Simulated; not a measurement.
All-electron atom: the erbium ion Er+ in [Xe] 4f(5/2: 6, 7/2: 6) 5d(3/2: 1, 5/2: 0) (not the ground configuration).

Method: Dirac Kohn-Sham, PBE, spin-unpolarised, spherical densities, finite nucleus; Fermi nuclear charge, rms radius 5.2516 fm; computed with a radial shooting solver on a logarithmic mesh with Libxc functionals.

Energy parts (eV):
total: -356417.05
kinetic: 393305.04
electron-nucleus: -881496.76
Hartree: 139371.93
exchange-correlation: -7597.26

Orbitals (lengths in bohr, moments of r in powers of bohr; <r^-3> diverges for s and p1/2; r(90%) holds 90 % of the orbital's charge):
orbital,occ.,eigenvalue (eV),r(90%),<r^-3>,<1/r>,<r^2>
1s1/2,2,-57298.90,0.0369,-,77.54,0.0005680
2s1/2,2,-9624.830,0.134,-,18.65,0.008776
2p1/2,2,-9168.697,0.118,-,18.63,0.006329
2p3/2,4,-8251.839,0.128,12190,16.15,0.007548
3s1/2,2,-2160.246,0.330,-,6.826,0.05794
3p1/2,2,-1959.850,0.323,-,6.742,0.05362
3p3/2,4,-1767.283,0.342,2658,6.110,0.06046
3d3/2,4,-1424.195,0.314,452.4,5.995,0.04763
3d5/2,6,-1382.110,0.319,395.5,5.841,0.04953
4s1/2,2,-430.0324,0.730,-,2.855,0.2917
4p1/2,2,-349.9074,0.753,-,2.746,0.3047
4p3/2,4,-306.5831,0.799,598.4,2.528,0.3426
4d3/2,4,-174.6448,0.869,87.19,2.306,0.3872
4d5/2,6,-166.7711,0.885,74.87,2.252,0.4023
5s1/2,2,-56.6374,1.82,-,1.062,1.781
5p1/2,2,-35.1512,2.10,-,0.9269,2.313
5p3/2,4,-29.8521,2.28,71.26,0.8479,2.705
4f5/2,6,-8.6336,1.44,10.85,1.657,0.9405
4f7/2,6,-7.5530,1.49,10.31,1.626,1.011
5d3/2,1,-5.8023,4.85,2.806,0.4536,10.65
5d5/2,0,-5.5626,5.04,2.274,0.4358,11.48

The highest occupied level is 5d3/2 at -5.802 eV. The electron density at the nucleus is 8.727e+05 e/bohr^3.

Cost: the calculation behind this needed 0.15 s of wall time on one thread (processor not recorded).
